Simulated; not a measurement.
Geometry optimisation, DFT PBE-D3(BJ), scalar-relativistic, plane waves, PAW.

The input (input.yaml):

```yaml
crystal:
  lattice:
    - [10.04, 0.0, 0.0]
    - [-5.02, 8.694895, 0.0]
    - [0.0, 0.0, 11.0]
  atoms:
    - { symbol: B, position: [0.0, 0.0, 0.09090909] }
    - { symbol: "N", position: [0.16666667, 0.08333333, 0.09090909] }
    - { symbol: B, position: [0.0, 0.25, 0.09090909] }
    - { symbol: "N", position: [0.16666667, 0.33333334, 0.09090909] }
    - { symbol: B, position: [0.0, 0.5, 0.09090909] }
    - { symbol: "N", position: [0.16666667, 0.58333334, 0.09090909] }
    - { symbol: B, position: [0.0, 0.75, 0.09090909] }
    - { symbol: "N", position: [0.16666667, 0.83333334, 0.09090909] }
    - { symbol: B, position: [0.25, 0.0, 0.09090909] }
    - { symbol: "N", position: [0.41666667, 0.08333333, 0.09090909] }
    - { symbol: B, position: [0.25, 0.25, 0.09090909] }
    - { symbol: "N", position: [0.41666667, 0.33333334, 0.09090909] }
    - { symbol: B, position: [0.25, 0.5, 0.09090909] }
    - { symbol: "N", position: [0.41666667, 0.58333334, 0.09090909] }
    - { symbol: B, position: [0.25, 0.75, 0.09090909] }
    - { symbol: "N", position: [0.41666667, 0.83333334, 0.09090909] }
    - { symbol: B, position: [0.5, 0.0, 0.09090909] }
    - { symbol: "N", position: [0.66666667, 0.08333333, 0.09090909] }
    - { symbol: B, position: [0.5, 0.25, 0.09090909] }
    - { symbol: "N", position: [0.66666667, 0.33333334, 0.09090909] }
    - { symbol: B, position: [0.5, 0.5, 0.09090909] }
    - { symbol: "N", position: [0.66666667, 0.58333334, 0.09090909] }
    - { symbol: B, position: [0.5, 0.75, 0.09090909] }
    - { symbol: "N", position: [0.66666667, 0.83333334, 0.09090909] }
    - { symbol: B, position: [0.75, 0.0, 0.09090909] }
    - { symbol: "N", position: [0.91666667, 0.08333333, 0.09090909] }
    - { symbol: B, position: [0.75, 0.25, 0.09090909] }
    - { symbol: "N", position: [0.91666667, 0.33333334, 0.09090909] }
    - { symbol: B, position: [0.75, 0.5, 0.09090909] }
    - { symbol: "N", position: [0.91666667, 0.58333334, 0.09090909] }
    - { symbol: B, position: [0.75, 0.75, 0.09090909] }
    - { symbol: "N", position: [0.91666667, 0.83333334, 0.09090909] }
    - { symbol: C, position: [0.83333334, 0.54166667, 0.22363636], spin: 1.0 }
    - { symbol: H, position: [1.05555556, 0.44444445, 0.15272727] }
magnetization:
  spin_polarized: true
basis:
  ecutwfc: 420.0
kpoints:
  mp_grid: { grid: [1, 1, 1] }
hamiltonian:
  xc: pbe
  dispersion: d3bj
scf:
  occupations: { method: gaussian, width: 0.05 }
  lower_state_search: "off"
relax:
  f_tol: 0.03
  max_steps: 60
  adjacent_minimum: "off"
```

Launched with:

```bash
$ dft run input.yaml --threads 2 --pin off --max-ram 5120MiB --backend cpu --events-out ev --progress --plain --runs-dir out
```

Task: Where does it end, and by what steps?

Result: It converged. Limits of this set-up: coarse k mesh, slab without dipole correction, a typed lattice constant that wasn't relaxed here. After 17 steps the energy has fallen by 7.491 eV; H34 moved furthest, 2.59 Å. Parted: B5–H34 (1.18 → 2.65 Å). Joined: C33–H34 (2.95 → 1.09 Å).

```tsv
step	energy less start (eV)	largest force component (eV/Å)	accepted
0	0.0000	3.618	yes
1	-1.5881	2.540	yes
2	-2.3014	1.525	yes
3	-2.8738	1.736	yes
4	-3.5633	2.244	yes
5	-4.3706	2.688	yes
6	-5.2323	2.982	yes
7	-6.0144	2.651	yes
8	-6.4690	2.511	yes
9	-6.8062	1.195	yes
10	-7.0957	0.913	yes
11	-7.2818	1.180	yes
12	-7.3847	0.681	yes
13	-7.4510	0.451	yes
14	-7.4776	0.412	yes
15	-7.4877	0.124	yes
16	-7.4769	0.428	no
17	-7.4914	0.015	yes
```

```xyz
34
Lattice="10.0400 0.0000 0.0000 -5.0200 8.6949 0.0000 0.0000 0.0000 11.0000" Properties=species:S:1:pos:R:3
B 0.049 -0.021 0.921
N 1.303 0.702 0.881
B -1.203 2.150 0.910
N 0.049 2.875 0.860
B -2.403 4.315 1.024
N -1.190 5.051 0.840
B -3.702 6.548 1.051
N -2.455 7.232 0.869
B 2.562 -0.010 0.847
N 3.814 0.702 0.836
B 1.307 2.153 0.879
N 2.555 2.874 0.921
B 0.064 4.322 0.815
N 1.305 5.052 0.797
B -1.197 6.505 0.838
N 0.051 7.226 0.809
B 5.070 -0.018 0.835
N 6.325 0.706 0.869
B 3.815 2.149 0.941
N 5.056 2.851 1.090
B 2.559 4.330 0.911
N 3.782 5.057 1.052
B 1.308 6.500 0.814
N 2.560 7.227 0.854
B 7.577 -0.021 0.870
N 8.835 0.703 0.901
B 6.306 2.154 0.995
N 7.583 2.880 1.000
B 4.976 4.286 1.486
N 6.411 5.088 1.317
B 3.804 6.485 0.979
N 5.072 7.222 1.009
C 5.830 4.765 2.681
H 6.558 4.467 3.438
```

Whether the end is a true minimum wasn't checked by a vibrational analysis.

Time of the run: 59 s on 2 threads of AMD EPYC 9R45 (Zen 5), with other jobs on the host, peak memory 1.1 GiB.
